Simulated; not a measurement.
The numbers below are computed, except where a source is named.
Species: At II. Configuration: [Hg] 6p4.

Level of theory: Dirac Kohn-Sham, OLYP, spin-unpolarised, spherical densities, point nucleus; open shells fill j = l - 1/2 first (a radial shooting solver on a logarithmic mesh with Libxc functionals).

Energy parts (hartree):
part                       energy
total                 -22935.0822
kinetic                27089.3110
electron-nucleus      -58342.5074
Hartree                 8741.5638
exchange-correlation    -423.4495

Orbitals (lengths in bohr, moments of r in powers of bohr; <r^-3> diverges for s and p1/2):
[
 {"orbital": "1s1/2", "occ.": "2", "eigenvalue (hartree)": "-3519.072", "<r^-3>": "-", "small-component weight": "1.06e-01"},
 {"orbital": "2s1/2", "occ.": "2", "eigenvalue (hartree)": "-637.9084", "<r^-3>": "-", "small-component weight": "2.47e-02"},
 {"orbital": "2p1/2", "occ.": "2", "eigenvalue (hartree)": "-613.3685", "<r^-3>": "-", "small-component weight": "2.48e-02"},
 {"orbital": "2p3/2", "occ.": "4", "eigenvalue (hartree)": "-517.8162", "<r^-3>": "26570", "small-component weight": "2.15e-02"},
 {"orbital": "3s1/2", "occ.": "2", "eigenvalue (hartree)": "-155.9093", "<r^-3>": "-", "small-component weight": "8.35e-03"},
 {"orbital": "3p1/2", "occ.": "2", "eigenvalue (hartree)": "-144.8261", "<r^-3>": "-", "small-component weight": "8.30e-03"},
 {"orbital": "3p3/2", "occ.": "4", "eigenvalue (hartree)": "-123.2770", "<r^-3>": "6370", "small-component weight": "7.36e-03"},
 {"orbital": "3d3/2", "occ.": "4", "eigenvalue (hartree)": "-105.3096", "<r^-3>": "1124", "small-component weight": "7.25e-03"},
 {"orbital": "3d5/2", "occ.": "6", "eigenvalue (hartree)": "-100.7743", "<r^-3>": "902.5", "small-component weight": "7.00e-03"},
 {"orbital": "4s1/2", "occ.": "2", "eigenvalue (hartree)": "-36.96710", "<r^-3>": "-", "small-component weight": "2.93e-03"},
 {"orbital": "4p1/2", "occ.": "2", "eigenvalue (hartree)": "-32.10970", "<r^-3>": "-", "small-component weight": "2.83e-03"},
 {"orbital": "4p3/2", "occ.": "4", "eigenvalue (hartree)": "-26.72101", "<r^-3>": "1603", "small-component weight": "2.46e-03"},
 {"orbital": "4d3/2", "occ.": "4", "eigenvalue (hartree)": "-18.86720", "<r^-3>": "259.6", "small-component weight": "2.26e-03"},
 {"orbital": "4d5/2", "occ.": "6", "eigenvalue (hartree)": "-17.86127", "<r^-3>": "203.3", "small-component weight": "2.17e-03"},
 {"orbital": "4f5/2", "occ.": "6", "eigenvalue (hartree)": "-7.61337", "<r^-3>": "46.72", "small-component weight": "1.82e-03"},
 {"orbital": "4f7/2", "occ.": "8", "eigenvalue (hartree)": "-7.37354", "<r^-3>": "44.11", "small-component weight": "1.78e-03"},
 {"orbital": "5s1/2", "occ.": "2", "eigenvalue (hartree)": "-7.15737", "<r^-3>": "-", "small-component weight": "8.38e-04"},
 {"orbital": "5p1/2", "occ.": "2", "eigenvalue (hartree)": "-5.42144", "<r^-3>": "-", "small-component weight": "7.49e-04"},
 {"orbital": "5p3/2", "occ.": "4", "eigenvalue (hartree)": "-4.32087", "<r^-3>": "323.7", "small-component weight": "6.32e-04"},
 {"orbital": "5d3/2", "occ.": "4", "eigenvalue (hartree)": "-1.85574", "<r^-3>": "38.33", "small-component weight": "4.44e-04"},
 {"orbital": "5d5/2", "occ.": "6", "eigenvalue (hartree)": "-1.71057", "<r^-3>": "29.38", "small-component weight": "4.18e-04"},
 {"orbital": "6s1/2", "occ.": "2", "eigenvalue (hartree)": "-1.00400", "<r^-3>": "-", "small-component weight": "1.56e-04"},
 {"orbital": "6p1/2", "occ.": "2", "eigenvalue (hartree)": "-0.60604", "<r^-3>": "-", "small-component weight": "1.10e-04"},
 {"orbital": "6p3/2", "occ.": "2", "eigenvalue (hartree)": "-0.48216", "<r^-3>": "34.84", "small-component weight": "8.46e-05"}
]

The highest occupied level is 6p3/2 at -13.120 eV. The density falls to 0.001 e/bohr^3 at r = 4.29 bohr. Summed over all electrons, <r^2> = 62.99 bohr^2, which gives a Langevin (diamagnetic) susceptibility term of -49.9 x 10^-6 cm^3/mol. For comparison, the ionisation energy in NIST's Atomic Spectra Database is 17.88 eV (semi-empirical). In exact Kohn-Sham theory the highest level is minus the ionisation energy, but local and semilocal functionals leave it too shallow, through self-interaction and a potential that decays too fast; potentials with the right tail come closer.

Beside tabulated values, note that spin-unpolarised runs miss the spin-polarisation part of the exchange energy of open shells.

The run behind this took 0.24 s of wall time on one thread of Arm Neoverse N1. The host was shared, so the time is rough.
